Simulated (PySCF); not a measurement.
## Pu⁷⁷⁺ (plutonium, charge +77): PBE0 calculation

Configuration: [Ne] 3s2 3p5, 2P determinant. Computed with PySCF 2.14 in an uncontracted even-tempered set (16 s from 27 bohr⁻², ratio 2.5; 13 p from 35 bohr⁻², ratio 2.5; 4 d from 140 bohr⁻², ratio 2.7; 4 f from 210 bohr⁻², ratio 2.7), with the spin-free X2C one-electron Hamiltonian (Gaussian nucleus).

| Item | Value |
| --- | --- |
| Total energy | -22023.76 hartree |
| One-electron energy | -23706.87 hartree |
| Hartree (Coulomb) energy | 1933.70 hartree |
| Exchange-correlation energy | -250.59 hartree |
| ⟨S²⟩ | 0.7500 |
| ⟨L²⟩ | 2.000 |
| Sum of ⟨r⟩ | 1.384 bohr |
| Sum of ⟨r²⟩ | 0.1760 bohr² |
| Traceless quadrupole moment −½Σ⟨3z² − r²⟩ along its main axis | 0.00860 e·bohr² |

```
shell  electrons  mean orbital energy (hartree)  spread (hartree)  rms radius, mean of both spins (bohr)
 1s α          1                    -4735.55164                 0                                 0.0148
 1s β          1                    -4735.30426                 0                                 0.0148
 2s α          1                    -1094.44777                 0                                 0.0593
 2s β          1                    -1094.28660                 0                                 0.0593
 2p α          3                     -953.35032           0.55081                                 0.0560
 2p β          3                     -953.08207           0.04508                                 0.0560
 3s α          1                     -433.32112                 0                                  0.144
 3s β          1                     -432.55864                 0                                  0.144
 3p α          3                     -392.61018           0.77710                                  0.147
 3p β          2                     -392.06071                 0                                  0.147
```

Spin-orbit coupling, absent here, splits the open shell strongly.

Densities and radii are taken from the X2C orbitals without a picture-change correction, which distorts them close to the nucleus.
